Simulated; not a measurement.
Polarisability of the neptunium ion Np3+, [Rn] 5f4, at imaginary frequency. All-electron calculation, scalar-relativistic Kohn-Sham, exchange-only LDA, spin-polarised, spherical densities, finite nucleus; open shells are filled with parallel spins first (spin-orbit coupling, left out, can overturn this in heavy ions); Fermi nuclear charge, rms radius 5.7436 fm. Program: a radial shooting solver on a logarithmic mesh with Libxc functionals. Response by self-consistent Sternheimer equations with the Hartree and adiabatic exchange-only LDA kernel, the relativistic mass of each level held fixed and spin-orbit coupling left out.

| w (hartree) | alpha1(iw) (bohr^3) |
|---|---|
| 0.00266 | 10.89 |
| 0.0143 | 10.88 |
| 0.0360 | 10.79 |
| 0.0697 | 10.53 |
| 0.118 | 10.02 |
| 0.186 | 9.306 |
| 0.280 | 8.512 |
| 0.413 | 7.661 |
| 0.605 | 6.643 |
| 0.892 | 5.345 |
| 1.35 | 3.829 |
| 2.12 | 2.362 |
| 3.59 | 1.211 |
| 6.94 | 0.4656 |
| 17.5 | 0.1070 |

Static values: alpha1 = 10.89 bohr^3 (1.614 angstrom^3; uncoupled 23.45).

Time and hardware: the calculation behind this took 1.8 s of wall time on one thread (processor not recorded).
